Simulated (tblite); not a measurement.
Species: C7H4N (doublet state).
Atom-mapped SMILES: `[H]/[C:1]=[CH:2]\[C:3]#[C:4]/[CH:5]=[CH:6]/[C:7]#[N:8]` (hydrogens: H9 on C1; H10 on C2; H11 on C5; H12 on C6)

Computed values, GFN2-xTB/tblite, gas phase, harmonic and unscaled. The method is semi-empirical: single wavenumbers can be off by several per cent or more. Open shells enter through the occupations alone, without spin polarisation, and single modes of such species can be off by tens of per cent.

Harmonic wavenumbers (cm⁻¹): 43.9, 65.9, 80.7, 139.6, 211.2, 223.5, 328.4, 390.2, 445.0, 503.0, 514.9, 587.1, 729.1, 750.4, 855.2, 890.7, 950.0, 1030.7, 1169.0, 1195.1, 1246.7, 1273.9, 1595.0, 1644.7, 2283.7, 2361.4, 2985.8, 3041.9, 3064.4, 3196.5.

A = 15111, B = 662.1, C = 634.3 MHz; mass 102.034 u (most abundant isotopes); point group Cs, symmetry number 1; spin multiplicity 2.

**Question.** What is the zero-point energy?

**Answer.** ½Σν̃ = 16899 cm⁻¹ = 202.15 kJ/mol.

**Question.** Entropy at 273.15 K, 1 bar (ideal gas, RRHO, classical rotation)?

**Answer.** Translation 164.72, rotation 117.39, vibration 100.47, spin (R ln 2) 5.76: S = 388.3 J/(mol K).

**Question.** And Cp and H(273.15 K) − H(0)?

**Answer.** Cp = 125.98 J/(mol K), of which vibrations give 92.73 (their classical limit is 30 R = 249.4); H(273.15 K) − H(0) = 22.93 kJ/mol without the zero-point energy, 13.85 from vibrations.

**Question.** How do the functions run with temperature in this model?

**Answer.** 
```
 T (K)  S (J/(mol K))  Cp (J/(mol K))  H − H(0) (kJ/mol)  G − H(0) (kJ/mol)  ln q(vib)
    50          246.4            56.0               2.16             -10.16       0.62
   100          291.1            74.2               5.43             -23.68       1.87
298.15          399.7           132.4              26.16             -92.99       6.54
373.15          431.3           149.9              36.77            -124.17       8.15
   500          478.7           173.7              57.37            -181.96      10.73
   750          555.6           205.7             105.10            -311.62      15.31
  1000          617.9           226.6             159.31            -458.56      19.34
```

q(vib) and H(0) count from the zero-point level.

**Question.** Blend soft modes into free rotors: weight 1/[1 + (100 cm⁻¹/ν̃)⁴] for the oscillator and the rest for a rotor with moment μB/(μ + B), μ = h/(8π²ν), B = 10⁻⁴⁴ kg m². What vibrational entropy results?

**Answer.** 89.73 J/(mol K) in place of 100.47, which changes −T·S at 273.15 K by +2.93 kJ/mol.

**Question.** What must be added to the electronic energy to get the Gibbs energy at 273.15 K and 1 bar?

**Answer.** ZPE + [H(273.15 K) − H(0)] − T·S = 202.15 + 22.93 − 106.07 = 119.01 kJ/mol.

Hindered rotation and anharmonicity are outside this model.

Hardware: one thread, Arm Neoverse V2 (aarch64) (shared host). Cost: 0.22 s. The figure is for the frequency step alone.
